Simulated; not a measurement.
Charge is removed step by step from the 6s1/2 level of the mendelevium ion Md13+, starting from [Hg] 5f6 6p2. Method: Dirac Kohn-Sham, PBE, spin-unpolarised, spherical densities, finite nucleus; open shells fill j = l - 1/2 first; Fermi nuclear charge, rms radius 5.89 fm (estimated from 0.836 A^(1/3) + 0.57 fm); computed with a radial shooting solver on a logarithmic mesh with Libxc functionals.

\begin{tabular}{lrrr}
removed (e) & E - E(0) (eV) & eigenvalue (eV) & E minus straight line (eV) \\ \hline
0 & 0.000 & -272.30 & 0.000 \\
0.1 & 27.332 & -274.33 & -0.917 \\
0.2 & 54.867 & -276.36 & -1.630 \\
0.3 & 82.605 & -278.40 & -2.141 \\
0.4 & 110.55 & -280.43 & -2.448 \\
0.5 & 138.69 & -282.47 & -2.551 \\
0.6 & 167.04 & -284.52 & -2.450 \\
0.7 & 195.59 & -286.56 & -2.144 \\
0.8 & 224.35 & -288.61 & -1.634 \\
0.9 & 253.32 & -290.66 & -0.920 \\
1 & 282.48 & -292.71 & 0.000 \\
\end{tabular}

Removing the whole electron costs 282.48 eV by Delta-SCF, against 272.30 eV from minus the eigenvalue at the starting occupation. Slater's transition state (half an electron removed) gives 282.47 eV. Integrating minus the eigenvalue over the occupation (Janak's theorem) gives 282.48 eV. The mean slope of the eigenvalue, de/dn, is 20.4 eV per electron.

Cost: 11 timed runs behind this took 0.19 to 0.2 s of wall time each (median 0.19 s), on one thread (processor not recorded).
